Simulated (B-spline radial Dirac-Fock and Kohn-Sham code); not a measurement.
# Th 6s: cross section and angular parameters

System: atomic thorium, configuration [Rn] 6d2 7s2; threshold 50.02 eV (orbital energy of the model). Method: Dirac-Hartree-Slater photoionisation with a Latter tail; cross sections with all multipoles, angular parameters from the dipole term and its interference with E2. Computed with a radial finite-basis atomic code.

For linearly polarised light dσ/dΩ = σ/(4π) [1 + β P₂(cos θ) + (δ + γ cos²θ) sin θ cos φ], with θ from the polarisation vector and φ the angle between the beam and the projection of the electron momentum on the plane normal to the polarisation.

```
hν (eV)  σ (kb)       β       γ
   93.3    64.7  -0.461  -0.122
    100    60.0  -0.300  -0.121
    105       ?       ?       ?
    138    45.5   0.402  -0.037
    155    41.3   0.604   0.011
    159    40.4   0.644   0.021
    200    32.5   0.939   0.123
    211    30.8   0.992   0.146
    269    23.1   1.172   0.237
    300    20.3   1.238   0.272
    400    14.4   1.391   0.367
    548    9.52   1.510   0.461
    600    8.40   1.537   0.482
    816    5.43   1.615   0.542
   1600    1.94   1.727   0.564
   1950    1.42   1.751   0.536
   2000    1.37   1.754   0.532
   2860   0.765   1.790   0.436
 2984.4   0.713   1.793   0.421
   3300   0.603   1.802   0.381
   3450   0.559   1.805   0.362
   3620   0.515   1.809   0.341
   4130   0.411   1.818   0.279
   4790   0.319   1.828   0.205
 5414.7   0.257   1.836   0.141
   6250   0.200   1.844   0.065
   8630   0.111   1.859  -0.091
  12100  0.0588   1.871  -0.189
  13700  0.0463   1.874  -0.198
```

Question: Give the values at 105 eV.

Answer: σ = 57.1 kb, β = -0.184, γ = -0.117. For an s subshell δ is negligible.
